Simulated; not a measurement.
All-electron atom: a nucleus of charge 101.4 with 100 electrons in [Rn] 5f13 7s1. All-electron calculation, Dirac Kohn-Sham, LDA (Slater exchange, Perdew-Wang correlation), spin-unpolarised, spherical densities, point nucleus; open shells fill j = l - 1/2 first. Program: a radial shooting solver on a logarithmic mesh with Libxc functionals.

Normalised radial functions P(r) = r R(r) (large component), r in bohr:

r	5d5/2	6p1/2	5f5/2
0.0007964	0.0000	0.0170	0.0000
0.001097	0.0000	0.0219	0.0000
0.001498	0.0001	0.0283	0.0000
0.002047	0.0002	0.0371	0.0000
0.002819	0.0005	0.0493	0.0000
0.003851	0.0011	0.0654	0.0000
0.005303	0.0027	0.0875	0.0000
0.007245	0.0064	0.1152	0.0001
0.009978	0.0148	0.1485	0.0003
0.01363	0.0325	0.1805	0.0009
0.01862	0.0682	0.1994	0.0026
0.02564	0.1372	0.1820	0.0074
0.03503	0.2490	0.1025	0.0195
0.04825	0.4046	-0.0513	0.0498
0.06591	0.5403	-0.2176	0.1133
0.09077	0.5236	-0.2637	0.2327
0.124	0.2023	-0.0618	0.3987
0.1694	-0.3762	0.2753	0.5463
0.2333	-0.7820	0.3419	0.5240
0.3187	-0.4427	-0.0927	0.1956
0.4389	0.5635	-0.5358	-0.3946
0.5996	1.3081	-0.2597	-0.9073
0.8258	1.2026	0.5487	-1.0614
1.128	0.6329	1.0097	-0.8665
1.541	0.1995	0.8528	-0.5521
2.122	0.0337	0.4279	-0.2810
2.9	0.0029	0.1330	-0.1170
3.993	0.0001	0.0218	-0.0356
5.455	0.0000	0.0017	-0.0073
7.513	0.0000	0.0000	-0.0008
10.26	0.0000	0.0000	0.0000

5d5/2: eigenvalue -149.27 eV, 2 radial nodes at r = 0.139, 0.371 bohr, <r> = 0.736 bohr, 90 % of the charge inside 1.07 bohr. 6p1/2: eigenvalue -50.445 eV, 4 radial nodes at r = 0.0439, 0.131, 0.303, 0.669 bohr, <r> = 1.35 bohr, 90 % of the charge inside 1.96 bohr. 5f5/2: eigenvalue -19.303 eV, 1 radial node at r = 0.358 bohr, <r> = 1.04 bohr, 90 % of the charge inside 1.66 bohr.

Run time: the run behind this took 0.3 s of wall time on one thread (processor not recorded).
